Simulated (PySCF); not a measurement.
HfCpCl3, C5H5Cl3Hf (singlet state).
Bonds: Hf1–C2, Hf1–C3, Hf1–C4, Hf1–C5, Hf1–C6, Hf1–Cl12, Hf1–Cl13, Hf1–Cl14, C2–C3, C2–C6, C3–C4, C4–C5, C5–C6. Hydrogens: H7 on C2; H8 on C3; H9 on C4; H10 on C5; H11 on C6.

Definitions: NICS(0) = −σiso at the ring centroid; NICS(1) = −σiso and NICS(1)zz = −σzz at ±1 Å along the ring normal z. Level: GIAO PBE0/pcSseg-1 (def2-TZVP on Hf) (PySCF, non-relativistic apart from core potentials, gas phase) on the PBE0-D3(BJ)/def2-SVP geometry, one conformer. Atoms past krypton carry core potentials. Spin–orbit coupling is left out although an atom past zinc is present.

Ring bond lengths (Å), with Mayer bond orders in brackets: C2–C3 1.418 (1.22), C3–C4 1.415 (1.23), C4–C5 1.419 (1.22), C5–C6 1.415 (1.23), C6–C2 1.419 (1.22).

**Question.** What do the NICS probes read (ppm)?

**Answer.** 
| ring | type | NICS(0) | NICS(1), two faces | NICS(1)zz, two faces | rms pucker (Å) | centre to ring atoms, mean (Å) |
| --- | --- | --- | --- | --- | --- | --- |
| C2–C3–C4–C5–C6 | 5-membered carbocycle | -17.6 | -11.2 / -25.5 | -30.1 / -29.6 | 0.00 | 1.21 |

**Question.** What can be read from them?

**Answer.** 
- C2–C3–C4–C5–C6: mean NICS(1)zz -29.9 ppm, shielded. C2, C3, C4, C5, C6 have four or more neighbours; no verdict on aromaticity is drawn.

**Question.** How do the values depend on the level or the medium?

**Answer.** 
| level | NICS(0), C2–C3–C4–C5–C6 | mean NICS(1)zz, C2–C3–C4–C5–C6 |
| --- | --- | --- |
| PBE0/pcSseg-1 (def2-TZVP on Hf), gas | -17.6 | -29.9 |
| wB97X-D/pcSseg-1 (def2-TZVP on Hf), gas | -17.6 | -30.7 |

The geometry is the same throughout.

Wall-clock times with 14 atoms in the input: wB97X-D/pcSseg-1 Hf:def2-TZVP NMR shielding, 2.3 min; PBE0/pcSseg-1 Hf:def2-TZVP NMR shielding, 2.3 min. They ran on one thread of Intel Xeon at 2.5 GHz. The times give a sense of scale, and aren't a controlled comparison. The hosts were shared with other jobs.
